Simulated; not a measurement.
Trial structure: [SnO2F]−, start shape: T-shaped, trans O/O.

```xyz
4

Sn    -0.4725     0.0000     0.0000
O     -0.4725     0.0000     1.7789
O     -0.4725     0.0000    -1.7789
F      1.4174     0.0000     0.0000
```
Charge -1, spin multiplicity 1.

Question: Does this structure survive relaxation with PBE0-D3(BJ)/def2-TZVPD with def2 ECPs, restricted, and what comes out?

Answer: After 6 energy evaluations the energy has fallen by 22.9 kcal/mol and the intended bonds are there, in a shape that is planar with angles of 107°, 107° and 145°. The end point (C2v): minimum.

Final geometry:
```xyz
4

Sn    -0.2206     0.0000     0.0000
O     -0.7720     0.0000     1.7611
O     -0.7720     0.0000    -1.7611
F      1.7645     0.0000     0.0000
```

Bonds are judged by distance (1.2 times the sum of covalent radii, 1.32 for bridging hydrogen, 1.5 where pieces are held stiffly; atoms across a flat four-ring of two O, N, S or halogen bridges, and doubly bridged s-block atoms, are not joined).
